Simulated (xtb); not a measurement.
C$_{6}$H$_{13}$O, charge +1, triplet, geometry from GFN2-xTB of the parent state (a state made from the parent by changing its charge; the spin is typed, not shown lowest); GFN0-xTB (xtb).

xtb was given this input:
```
$ xtb mol.xyz --gfn 0 --chrg 1 --uhf 2 --json

# file mol.xyz
20

C     -2.13401126    -1.15750947     0.89014235
C     -1.01991769    -0.58716968     0.01233565
C     -1.60292900     0.46154716    -0.96106109
C      0.04985495     0.02042341     0.83743466
C      1.42337374     0.31101235     0.34457205
C      1.96300372    -0.69874433    -0.66265601
O      1.47385920     1.59557992    -0.30265404
H     -2.58626910    -0.37155628     1.49133412
H     -1.73886860    -1.91818758     1.55937170
H     -2.90898146    -1.60755191     0.27401043
H     -0.60014975    -1.39612906    -0.59501737
H     -2.08518019     1.26142492    -0.40337419
H     -0.81171411     0.89063049    -1.56986026
H     -2.33956438    -0.00333957    -1.61238938
H     -0.24573898     0.49972992     1.75916002
H      2.10543560     0.34767732     1.21355023
H      1.37670832    -0.66517776    -1.57580281
H      1.93362914    -1.70003459    -0.24220522
H      2.98969439    -0.44243316    -0.90852479
H      1.04387866     2.24295108     0.26637435
```

**Question.** Predict the main parts of the log of this xtb run.

**Answer.** 
```
   ID    Z sym.   atoms
    1    6 C      1-6
    2    8 O      7
    3    1 H      8-20

           -------------------------------------------------
          |                Calculation Setup                |
           -------------------------------------------------

           -------------------------------------------------
          |                 G F N 0 - x T B                 |
           -------------------------------------------------

          ...................................................
          :                      SETUP                      :
          :.................................................:
          :  # basis functions                  54          :
          :  # atomic orbitals                  54          :
          :  # shells                           40          :
          :  # electrons                        42          :
          :  electronic temp.          300.0000000     K    :
          :  accuracy                    1.0000000          :
          :  -> integral cutoff          0.2500000E+02      :
          :  -> integral neglect         0.1000000E-07      :
          ...................................................

         :::::::::::::::::::::::::::::::::::::::::::::::::::::
         ::                     SUMMARY                     ::
         :::::::::::::::::::::::::::::::::::::::::::::::::::::
         :: total energy             -21.385529085080 Eh    ::
         :: gradient norm              0.050986996454 Eh/a0 ::
         :: HOMO-LUMO gap              5.254345016382 eV    ::
         ::.................................................::
         :: H0 energy                -22.975082685108 Eh    ::
         :: repulsion energy           0.324085520746 Eh    ::
         :: electrostat energy         1.284035189864 Eh    ::
         :: -> Gsolv                   0.000000000000 Eh    ::
         ::    -> Gsasa                0.000000000000 Eh    ::
         ::    -> Gshift               0.000000000000 Eh    ::
         :: dispersion energy         -0.005674240034 Eh    ::
         :: short-range corr.         -0.012892870547 Eh    ::
         :: add. restraining           0.000000000000 Eh    ::
         :: total charge               1.000000000000 e     ::
         :::::::::::::::::::::::::::::::::::::::::::::::::::::

           -------------------------------------------------
          |                Property Printout                |
           -------------------------------------------------

    * Orbital Energies and Occupations

         #    Occupation            Energy/Eh            Energy/eV
      -------------------------------------------------------------
         1        2.0000           -0.6929617             -18.8564
       ...           ...                  ...                  ...
        10        2.0000           -0.5429993             -14.7758
        11        2.0000           -0.5423759             -14.7588
        12        2.0000           -0.5299320             -14.4202
        13        2.0000           -0.5212326             -14.1835
        14        2.0000           -0.5170941             -14.0708
        15        2.0000           -0.5106736             -13.8961
        16        2.0000           -0.5022451             -13.6668
        17        2.0000           -0.4925576             -13.4032
        18        2.0000           -0.4863934             -13.2354
        19        2.0000           -0.4790065             -13.0344
        20        2.0000           -0.4636055             -12.6153
        21        1.0000           -0.4162601             -11.3270
        22        1.0000           -0.3578082              -9.7365 (HOMO)
        23                         -0.1647145              -4.4821 (LUMO)
        24                         -0.1534246              -4.1749
        25                         -0.1514977              -4.1225
        26                         -0.1406862              -3.8283
        27                         -0.1298608              -3.5337
        28                         -0.1153589              -3.1391
        29                         -0.1015972              -2.7646
        30                         -0.0967605              -2.6330
        31                         -0.0956546              -2.6029
        32                         -0.0859878              -2.3398
        33                         -0.0767061              -2.0873
       ...                                ...                  ...
        54                          0.4423430              12.0368
      -------------------------------------------------------------
                  HL-Gap            0.1930936 Eh            5.2543 eV
             Fermi-level            0.0000000 Eh            0.0000 eV

     #   Z          covCN         q      C6AA      α(0)
     1   6 C        3.757    -0.449    34.234     8.442
     2   6 C        3.850     0.167    20.048     6.447
     3   6 C        3.756    -0.449    34.207     8.439
     4   6 C        2.894    -0.283    37.730    10.039
     5   6 C        3.722     0.296    18.188     6.162
     6   6 C        3.753    -0.438    33.877     8.399
     7   8 O        1.653    -0.492    22.538     6.422
     8   1 H        0.925     0.208     1.057     1.608
     9   1 H        0.925     0.216     1.020     1.579
    10   1 H        0.925     0.212     1.039     1.594
    11   1 H        0.924     0.094     1.837     2.120
    12   1 H        0.925     0.211     1.045     1.598
    13   1 H        0.925     0.220     1.002     1.565
    14   1 H        0.925     0.210     1.051     1.603
    15   1 H        0.926     0.183     1.186     1.703
    16   1 H        0.922     0.100     1.781     2.087
    17   1 H        0.925     0.210     1.049     1.602
    18   1 H        0.925     0.198     1.110     1.648
    19   1 H        0.925     0.242     0.909     1.491
    20   1 H        0.805     0.342     0.608     1.225

 Mol. C6AA /au·bohr⁶  :       2576.441638
 Mol. C8AA /au·bohr⁸  :      58966.535010
 Mol. α(0) /au        :         75.775859

Wiberg/Mayer (AO) data.
largest (>0.10) Wiberg bond orders for each atom

 ---------------------------------------------------------------------------
     #   Z sym  total        # sym  WBO       # sym  WBO       # sym  WBO
 ---------------------------------------------------------------------------
     1   6 C    3.978 --     2 C    1.000     9 H    0.982    10 H    0.981
                             8 H    0.980
     2   6 C    3.991 --     4 C    1.059     1 C    1.000    11 H    0.965
                             3 C    0.957
     3   6 C    3.975 --    12 H    0.981    14 H    0.980    13 H    0.979
                             2 C    0.957
     4   6 C    3.330 --     2 C    1.059     5 C    1.020    15 H    0.978
                             7 O    0.135
     5   6 C    3.954 --     7 O    1.021     4 C    1.020     6 C    1.006
                            16 H    0.905
     6   6 C    3.980 --     5 C    1.006    18 H    0.980    19 H    0.979
                            17 H    0.978
     7   8 O    2.284 --     5 C    1.021    20 H    0.980     4 C    0.135
     8   1 H    0.978 --     1 C    0.980
     9   1 H    0.983 --     1 C    0.982
    10   1 H    0.978 --     1 C    0.981
    11   1 H    0.979 --     2 C    0.965
    12   1 H    0.982 --     3 C    0.981
    13   1 H    0.986 --     3 C    0.979
    14   1 H    0.980 --     3 C    0.980
    15   1 H    0.982 --     4 C    0.978
    16   1 H    0.986 --     5 C    0.905
    17   1 H    0.981 --     6 C    0.978
    18   1 H    0.980 --     6 C    0.980
    19   1 H    0.985 --     6 C    0.979
    20   1 H    0.999 --     7 O    0.980
 ---------------------------------------------------------------------------

Topologies differ in total number of bonds
Writing topology from bond orders to xtbtopo.mol

 dipole moment from electron density (au)
     X       Y       Z
   2.2473   2.4913   0.1179  total (Debye):    8.533

           -------------------------------------------------
          | TOTAL ENERGY              -21.385529085080 Eh   |
          | GRADIENT NORM               0.050986996454 Eh/α |
          | HOMO-LUMO GAP               5.254345016382 eV   |
           -------------------------------------------------

normal termination of xtb
```
